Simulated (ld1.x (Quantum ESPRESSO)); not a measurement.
## Hg: RRKJ pseudisation with PBE, fully relativistic reference atom.

ld1.x (Quantum ESPRESSO) 7.5 was run on this input:

```
&input
   title='Hg', zed=80., rel=2, dft='PBE', iswitch=3,
   config='[Xe] 4f14 5d10 6s1 6p1', rel_dist='average',
   nld=5, rlderiv=2.90, eminld=-3.0, emaxld=5.0, deld=0.02
 /
 &inputp
   pseudotype=2, tm=.false., lloc=2,
   nlcc=.true.,
   file_pseudopw='Hg.UPF', file_wfcaegen='ae.wfc', file_wfcncgen='nc.wfc', file_beta='beta', file_chi='chi'
 /
3
6S  1  0   1.00   0.00  1.65  1.65  0.0
6P  2  1   1.00   0.00  2.65  2.65  0.0
5D  3  2  10.00   0.00  2.20  2.20  0.0
 &test
   configts(1)='5d10 6s1 6p1'
 /
```

Command:

```bash
ld1.x < Hg.in > Hg.out
```

The program printed (shortened: banner, matrices, multipoles, cross overlaps and the repeated all-electron block are left out):

```
[... start of the log left out ...]
     s(6P/6P) =  1.000000  <r> =   4.3785  <r2> =   22.8766  r(max) =   3.2969

     ------------------------ End of All-electron run ------------------------

     --------------------- Generating NC pseudopotential ---------------------

      Generating local pot.: lloc=2, j= 1.50, matching radius rcloc =   2.2000

      Generating local pot.: lloc=2, j= 2.50, matching radius rcloc =   2.2000

      Computing core charge for nlcc:

       r > 0.97 : true rho core
       r < 0.97 : rho core = a sin(br)/r    a=  23.73  b=   2.56

      Integrated core pseudo-charge :  13.94

     Fully relativistic calculation: |psi|^2

     Wfc 6S LC norm =  0.99992662 SC norm =  0.00007143 missing  0.00000195

     Wfc 6P LC norm =  0.99996561 SC norm =  0.00003427 missing  0.00000012

     Wfc 6P LC norm =  0.99997642 SC norm =  0.00002029 missing  0.00000328
     Message from routine compute phi:
     negative determinant

      ld=   1.014314 f2ae  1.522942 faenor  0.116663
           0        1280        1279   98.787725907021951

 %%%%%%%%%%%%%%%%%%%%%%%%%%%%%%%%%%%%%%%%%%%%%%%%%%%%%%%%%%%%%%%%%%%%%%%%%%%%%%
     Error in routine compute_chi (1):
     n is too large
 %%%%%%%%%%%%%%%%%%%%%%%%%%%%%%%%%%%%%%%%%%%%%%%%%%%%%%%%%%%%%%%%%%%%%%%%%%%%%%

     stopping ...
```

The run stopped because the Bessel-function wave could not be built (negative determinant in compute_phi), and the routine for χ then failed on it.

The run took about 0.15 s on one core of a shared server CPU.
